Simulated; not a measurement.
A set of 12 reactions (substitution), with CCSD(T)/CBS values in kJ/mol:

```
                                                                                       reaction     ΔE
             `C=NC(=N)OC` + `[OH][Al]([OH])[O][SiH3]` → `C[O][Al]([OH])[O][SiH3]` + `C=NC(=N)O`   19.1
                                                             `OCC(O)O` + H–F → `OC(O)F` + CH₃OH   32.8
                                                 `C[SiH2]C(Cl)Cl` + H–F → `C[SiH2]C(F)Cl` + HCl   27.7
                                                              `C=CCF` + `OCF` → `C=CCOCF` + H–F  -12.4
`C[O][SnH]([CH3])[OH]` + `C[O][GeH]([OH])[OH]` → `C[O][GeH]([OH])[O]C` + `[CH3][SnH]([OH])[OH]`   -7.1
                                    `C[NH][GeH3]` + `[OH][AlH2]` → `C[O][AlH2]` + `[NH2][GeH3]`   21.3
                                                     `C=C(Cl)OCC` + CH₃OH → `C=C(Cl)OC` + `CCO`    1.9
                                      `[CH3][AlH][CH2]S` + `C#CO` → `C#CO[CH2][AlH][CH3]` + H₂S   30.3
                                              `F[SiH2]BC[SiH3]` + H–F → `FC[SiH3]` + `B[SiH2]F`  147.2
                                   `CC#COC` + `[CH3][GeH2][SeH]` → `[CH3][GeH2][Se]C` + `C#COC`   20.3
                               `C/[C]([AlH2])=C\F` + `N=CCCl` → `C/N=C\CCl` + `F/C=[CH]/[AlH2]`   35.1
                       `CC=C(C)C` + `[NH2][Al]([NH2])[OH]` → `C[O][Al]([NH2])[NH2]` + `C=C(C)C`   66.3
```

Isolated molecules relaxed with PBE0-D4/def2-TZVP; ΔE leaves out vibrations. CCSD(T)/CBS is the MP2 limit (def2-TZVPP, def2-QZVPP) plus CCSD(T) − MP2 in def2-TZVPP, frozen cores. This one scheme is used for every species. Double bonds are as drawn, so ΔE can hold a change between cis and trans. DFT in def2-TZVPP. B3LYP here is the variant with VWN-RPA as its local correlation; programs differ in this. def2 core potentials past Kr. For Ge, Se, Sn outer-core shells are correlated without core-valence functions, which leaves a few kJ/mol of doubt a bond. Scalar relativity is left out up to krypton. One conformer a species, not always the lowest. Close contacts that the SMILES don't draw, and that count in the energies: S···Al 2.50 Å in `[CH3][AlH][CH2]S`.

(1) Give the mean, mean absolute and largest difference (level minus CCSD(T)/CBS, kJ/mol) for: PBE-D4, r2SCAN-D4, B3LYP-D4, PBE0, B3LYP, HF/def2-TZVPP, SCS-MP2/def2-TZVPP, CCSD/def2-TZVPP, CCSD(T)/def2-TZVPP, MP2/def2-QZVPP, SCS-MP2/def2-QZVPP, HF/CBS(def2), MP2/CBS(def2), CCSD/CBS(def2). (Estimate.)

The largest T1 diagnostic in the set is 0.015, for `C=NC(=N)O` (customary mark 0.02).

CCSD(T)/CBS is a level of theory with its own doubt, and the functionals carry their triple-zeta basis error, so these figures describe this set and don't rank the functionals.

Answers

(1) Computed: 
```json
{"level": "PBE-D4", "mean": "-2.0", "mean absolute": "4.8", "largest": "-12.5"}
{"level": "r2SCAN-D4", "mean": "-3.1", "mean absolute": "6.1", "largest": "-16.3"}
{"level": "B3LYP-D4", "mean": "-4.8", "mean absolute": "7.2", "largest": "-15.8"}
{"level": "PBE0", "mean": "-2.0", "mean absolute": "6.9", "largest": "-15.9"}
{"level": "B3LYP", "mean": "-6.6", "mean absolute": "11.5", "largest": "-27.8"}
{"level": "HF/def2-TZVPP", "mean": "-10.3", "mean absolute": "15.7", "largest": "-43.1"}
{"level": "SCS-MP2/def2-TZVPP", "mean": "-2.0", "mean absolute": "2.3", "largest": "-7.0"}
{"level": "CCSD/def2-TZVPP", "mean": "-2.9", "mean absolute": "4.1", "largest": "-10.1"}
{"level": "CCSD(T)/def2-TZVPP", "mean": "-2.1", "mean absolute": "2.5", "largest": "-6.9"}
{"level": "MP2/def2-QZVPP", "mean": "3.1", "mean absolute": "4.2", "largest": "12.4"}
{"level": "SCS-MP2/def2-QZVPP", "mean": "-0.8", "mean absolute": "1.3", "largest": "-4.4"}
{"level": "HF/CBS(def2)", "mean": "-10.4", "mean absolute": "15.9", "largest": "-42.9"}
{"level": "MP2/CBS(def2)", "mean": "4.1", "mean absolute": "5.3", "largest": "14.1"}
{"level": "CCSD/CBS(def2)", "mean": "-0.7", "mean absolute": "2.0", "largest": "-5.0"}
```

Wall-clock times of runs on species here (2 to 15 atoms): PBE-D4/def2-TZVPP single point (44 runs), 0.2 to 39 s each on 2 to 4 threads, plus one NVIDIA H100 GPU for 4 of the runs; B3LYP-D4/def2-TZVPP single point (44 runs), 0.25 to 16 s each on 2 to 4 threads, plus one NVIDIA H100 GPU for 4 of the runs; r2SCAN-D4/def2-TZVPP single point (44 runs), 0.45 to 29 s each on 2 to 4 threads, plus one NVIDIA H100 GPU for 4 of the runs; PBE0-D4/def2-TZVP relaxation (44 runs), 0.6 s to 2.2 min each on 2 to 4 threads, plus one NVIDIA H100 GPU for 5 of the runs; CCSD(T)/def2-QZVPP single point (11 runs), 0.75 to 87 s each on 2 to 4 threads, plus one NVIDIA H100 GPU for 5 of the runs; PBE0-D4/def2-TZVP vibrational analysis (29 runs), 1.2 s to 7.1 min each on 2 to 4 threads, plus one NVIDIA H100 GPU for one of the runs. They ran on various AMD EPYC, Arm Neoverse and Intel Xeon processors (where recorded). Some hosts and some GPUs were shared, and the program was a development build.
